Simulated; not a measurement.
Species: Pa II. Configuration: [Rn] 5f2 7s2.

Calculated with a radial shooting solver on a logarithmic mesh with Libxc functionals: Dirac Kohn-Sham, PW91, spin-unpolarised, spherical densities, finite nucleus; open shells fill j = l - 1/2 first; Fermi nuclear charge, rms radius 5.6995 fm.

Energy parts (hartree):
total: -27288.4749
kinetic: 33182.8692
electron-nucleus: -70181.3582
Hartree: 10180.9635
exchange-correlation: -470.9494

Orbitals (lengths in bohr, moments of r in powers of bohr; <r^-3> diverges for s and p1/2):
orbital  occ.  eigenvalue (hartree)   <1/r>      <r^2>  <r^-3>      <r>  small-component weight
1s1/2       2             -4139.585   120.1  0.0002703       -  0.01388                1.24e-01
2s1/2       2             -770.1778   30.30   0.003988       -  0.05750                2.92e-02
2p1/2       2             -743.1538   30.28   0.002751       -  0.04660                2.94e-02
2p3/2       4             -609.9080   22.50   0.003917   33960  0.05669                2.49e-02
3s1/2       2             -193.8500   11.04    0.02579       -   0.1496                1.00e-02
3p1/2       2             -181.3992   10.96    0.02317       -   0.1406                9.97e-03
3p3/2       4             -150.7914   8.903    0.02931    8383   0.1588                8.66e-03
3d3/2       4             -130.7104   8.806    0.02203    1490   0.1370                8.56e-03
3d5/2       6             -124.4624   8.387    0.02367    1154   0.1424                8.23e-03
4s1/2       2             -49.19572   4.731     0.1200       -   0.3258                3.61e-03
4p1/2       2             -43.57333   4.624     0.1198       -   0.3242                3.51e-03
4p3/2       4             -35.63897   3.916     0.1476    2196   0.3605                3.01e-03
4d3/2       4             -26.58431   3.735     0.1476   364.9   0.3579                2.80e-03
4d5/2       6             -25.12028   3.588     0.1566   275.1   0.3688                2.68e-03
4f5/2       6             -13.23210   3.315     0.1518   67.26   0.3597                2.34e-03
4f7/2       8             -12.85474   3.260     0.1563   63.03   0.3651                2.29e-03
5s1/2       2             -11.02141   2.088     0.5216       -   0.6830                1.14e-03
5p1/2       2              -8.85544   1.977     0.5689       -   0.7117                1.05e-03
5p3/2       4              -7.00907   1.716     0.7023   508.9   0.7910                8.81e-04
5d3/2       4              -3.82736   1.491     0.9037   69.05   0.8918                6.91e-04
5d5/2       6              -3.55525   1.436     0.9626   51.34   0.9203                6.54e-04
6s1/2       2              -1.93223  0.8792      2.550       -    1.511                2.76e-04
6p1/2       2              -1.31131  0.7778      3.209       -    1.690                2.20e-04
6p3/2       4              -1.00822  0.6713      4.146   80.54    1.920                1.71e-04
7s1/2       2              -0.35882  0.3347      15.82       -    3.764                4.53e-05
5f5/2       2              -0.35731  0.8758      2.960   5.001    1.540                2.66e-04
5f7/2       0              -0.33100  0.8512      3.166   4.534    1.589                2.52e-04

The highest occupied level is 5f5/2 at -9.723 eV. Summed over all electrons, <r^2> = 85.28 bohr^2, which gives a Langevin (diamagnetic) susceptibility term of -67.5 x 10^-6 cm^3/mol. The electron density at the nucleus is 5.724e+06 e/bohr^3.

Time and hardware: the calculation behind this took 0.28 s (wall time) on one thread (processor not recorded).
